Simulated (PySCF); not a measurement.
Members of one series of related molecules.

All values: CAM-B3LYP/def2-SVPD (PySCF) at GFN2-xTB geometries, gas phase, one conformer each. Core orbitals are frozen in the response; Δα² is half the sum of the squared differences of the principal polarisabilities.

**Question.** Rank by mean static polarisability, highest first.
A. `FC(F)(F)CS[SiH2][SiH3]`
B. `F[Si](F)(F)CS[SiH2][SiH3]`
C. `FC(F)(F)CO[SiH2][SiH3]`

**Answer.** B (16.54 Å³), A (15.55 Å³), C (12.75 Å³).

**Question.** Rank by dipole moment, highest first.
A. `[F:1][C:2]([F:3])([F:4])[CH2:5][S:6][SiH2:7][SiH3:8]` with C2–C5–S6–Si7 73°, C5–S6–Si7–Si8 159°
B. `[F:1][CH:2]([F:3])[CH2:4][S:5][SiH2:6][SiH3:7]` with F1–C2–C4–S5 -79°, C2–C4–S5–Si6 78°, C4–S5–Si6–Si7 160°
C. `[F:1][C:2]([F:3])([F:4])[CH2:5][O:6][SiH2:7][SiH3:8]` with C2–C5–O6–Si7 -89°, C5–O6–Si7–Si8 -179°
D. `[F:1][Si:2]([F:3])([F:4])[CH2:5][S:6][SiH2:7][SiH3:8]` with Si2–C5–S6–Si7 -79°, C5–S6–Si7–Si8 -170°

**Answer.** D (2.90 D), A (2.31 D), C (2.04 D), B (1.49 D).

All values together:

| SMILES | change | formula | μ (D) | HOMO (eV) | LUMO (eV) | α (Å³) | Δα (Å³) | electrons | α per electron (Å³) |
| --- | --- | --- | --- | --- | --- | --- | --- | --- | --- |
| FC(F)(F)CS[SiH2][SiH3] | parent | C2H7F3SSi2 | 2.31 | -8.59 | 0.31 | 15.55 | 6.47 | 90 | 0.173 |
| FC(F)(F)CO[SiH2][SiH3] | S replaced by O | C2H7F3OSi2 | 2.04 | -9.94 | 0.43 | 12.75 | 3.41 | 82 | 0.155 |
| FC(F)CS[SiH2][SiH3] | terminal F group replaced by H | C2H8F2SSi2 | 1.49 | -8.50 | 0.41 | 15.51 | 6.57 | 82 | 0.189 |
| F[Si](F)(F)CS[SiH2][SiH3] | C replaced by Si | CH7F3SSi3 | 2.90 | -8.54 | 0.15 | 16.54 | 7.03 | 98 | 0.169 |

Conformers: `[F:1][C:2]([F:3])([F:4])[CH2:5][S:6][SiH2:7][SiH3:8]` with C2–C5–S6–Si7 73°, C5–S6–Si7–Si8 159°; `[F:1][C:2]([F:3])([F:4])[CH2:5][O:6][SiH2:7][SiH3:8]` with C2–C5–O6–Si7 -89°, C5–O6–Si7–Si8 -179°; `[F:1][CH:2]([F:3])[CH2:4][S:5][SiH2:6][SiH3:7]` with F1–C2–C4–S5 -79°, C2–C4–S5–Si6 78°, C4–S5–Si6–Si7 160°; `[F:1][Si:2]([F:3])([F:4])[CH2:5][S:6][SiH2:7][SiH3:8]` with Si2–C5–S6–Si7 -79°, C5–S6–Si7–Si8 -170°.

**Question.** Give the shifts from the parent, `FC(F)(F)CS[SiH2][SiH3]`.

**Answer.** 
| SMILES | change in μ (D) | change in HOMO (eV) | change in LUMO (eV) | change in mean α (Å³) |
| --- | --- | --- | --- | --- |
| FC(F)(F)CO[SiH2][SiH3] | -0.27 | -1.35 | +0.12 | -2.80 |
| FC(F)CS[SiH2][SiH3] | -0.82 | +0.09 | +0.10 | -0.04 |
| F[Si](F)(F)CS[SiH2][SiH3] | +0.59 | +0.05 | -0.16 | +0.99 |

Cost: 4 timed runs behind this (TDDFT CAM-B3LYP/def2-SVPD; inputs of 15 atoms) needed 90 s to 2.1 min of wall time each, on one thread of Arm Neoverse N1. The hosts were shared with other jobs.
